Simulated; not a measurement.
Values are calculated unless marked as measured or tabulated.
All-electron atom: Pd+ in [Kr] 4d9.

Level of theory: Dirac Kohn-Sham, LDA (Slater exchange, Perdew-Wang correlation), spin-unpolarised, spherical densities, finite nucleus; open shells are shared between the two j in proportion to 2j + 1; Fermi nuclear charge, rms radius 4.5318 fm (a radial shooting solver on a logarithmic mesh with Libxc functionals).

Energy parts (eV):
part                       energy
total                 -137192.692
kinetic                143252.908
electron-nucleus      -332181.294
Hartree                 55519.517
exchange-correlation    -3783.822

Orbitals (lengths in bohr, moments of r in powers of bohr):
| orbital | occ. | eigenvalue (eV) | <r> | <r^4> | small-component weight |
|---|---|---|---|---|---|
| 1s1/2 | 2 | -24132.37 | 0.03188 | 4.900e-06 | 2.83e-02 |
| 2s1/2 | 2 | -3533.169 | 0.1381 | 0.0008766 | 5.90e-03 |
| 2p1/2 | 2 | -3280.202 | 0.1172 | 0.0005722 | 5.92e-03 |
| 2p3/2 | 4 | -3121.050 | 0.1222 | 0.0006555 | 5.69e-03 |
| 3s1/2 | 2 | -645.8845 | 0.3798 | 0.04195 | 1.64e-03 |
| 3p1/2 | 2 | -545.9082 | 0.3717 | 0.04180 | 1.59e-03 |
| 3p3/2 | 4 | -518.1620 | 0.3826 | 0.04665 | 1.53e-03 |
| 3d3/2 | 4 | -340.3956 | 0.3559 | 0.04320 | 1.41e-03 |
| 3d5/2 | 6 | -334.8573 | 0.3594 | 0.04473 | 1.40e-03 |
| 4s1/2 | 2 | -96.7309 | 0.9445 | 1.554 | 4.13e-04 |
| 4p1/2 | 2 | -65.7187 | 1.018 | 2.258 | 3.56e-04 |
| 4p3/2 | 4 | -61.1957 | 1.050 | 2.567 | 3.38e-04 |
| 4d3/2 | 3.6 | -15.1794 | 1.450 | 13.87 | 1.91e-04 |
| 4d5/2 | 5.4 | -14.6953 | 1.473 | 14.85 | 1.86e-04 |

The highest occupied level is 4d5/2 at -14.695 eV. Summed over all electrons, <r^2> = 36.12 bohr^2, which gives a Langevin (diamagnetic) susceptibility term of -28.6 x 10^-6 cm^3/mol. For comparison, the ionisation energy in NIST's Atomic Spectra Database is 19.4 eV (semi-empirical). In exact Kohn-Sham theory the highest level is minus the ionisation energy, but local and semilocal functionals leave it too shallow, through self-interaction and a potential that decays too fast; potentials with the right tail come closer. The electron density at the nucleus is 1.322e+05 e/bohr^3.

Beside tabulated values, note that spin-unpolarised runs miss the spin-polarisation part of the exchange energy of open shells.

Run time: the run behind this took 0.11 s of wall time on one thread (processor not recorded).
